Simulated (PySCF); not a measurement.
Geometry (Å), atoms numbered from 1 in this order:
```xyz
18

Hf   -0.159    0.740    0.008
C    -0.365    2.002   -1.812
C    -0.497    2.001    1.808
O     1.565   -0.179    0.065
Si    1.974   -1.794    0.061
O     0.567   -2.678    0.017
Si   -1.078   -2.444   -0.038
O    -1.360   -0.802   -0.028
H    -1.414    2.304   -1.985
H     0.222    2.935   -1.698
H    -0.012    1.514   -2.737
H     0.332    2.719    1.955
H    -0.600    1.433    2.749
H    -1.420    2.600    1.690
H     2.780   -2.104   -1.151
H     2.717   -2.127    1.305
H    -1.697   -3.067    1.163
H    -1.612   -3.036   -1.293
```

Equivalent nuclei averaged, no solvent, scalar relativity only through the core potential, one conformer. σ from GIAO-KT2/pcSseg-1 (def2-TZVP on Hf); geometry from PBE0-D3(BJ)/def2-SVP; PySCF.

References, each an isolated molecule treated in the same way: 13C (σ = 183.22 ppm) and 1H (σ = 31.18 ppm) and 29Si (σ = 361.05 ppm) against TMS; 17O (σ = 330.66 ppm) against H2O.

```
                 atoms  nucleus  count  δ (ppm)
                    O6      17O      1        ?
       H15/H16/H17/H18       1H      4        ?
               Si5/Si7     29Si      2    -33.5
H9/H10/H11/H12/H13/H14       1H      6     0.45
                 O4/O8      17O      2    317.6
                 C2/C3      13C      2     23.3
```

**Question.** Estimate the values marked ?.

**Answer.** 
- H15/H16/H17/H18: 5.32 ppm, hydrogen on a silicon bonded to 2 O
- O6: 107.5 ppm, oxygen bonded to 2 Si

Hf is described by an effective core potential, so it has no shielding of its own here; spin–orbit effects on the atoms bonded to it, which can be large, are absent, and the values of these neighbours are rough. Shifts are as computed, not scaled to solution data. Of 1211 compounds with measured shifts, 218 miss one by over three times the rms of a fit or turn the order of signals round; such compounds aren't used in these exercises. Unscaled 17O shifts of doubly bonded oxygen tend to come out too high, by tens of ppm or more. Experimental scales use liquid or dissolved standards, which lie at an offset from isolated H2O (liquid H2O: subtract about 36 ppm).

The KT2/pcSseg-1 Hf:def2-TZVP NMR shielding run behind this (18 atoms in its input) needed 2.9 min of wall time on one thread of Intel Xeon at 2.5 GHz, with a peak memory of 1.3 GiB. The host was shared with other jobs, which can slow a run.
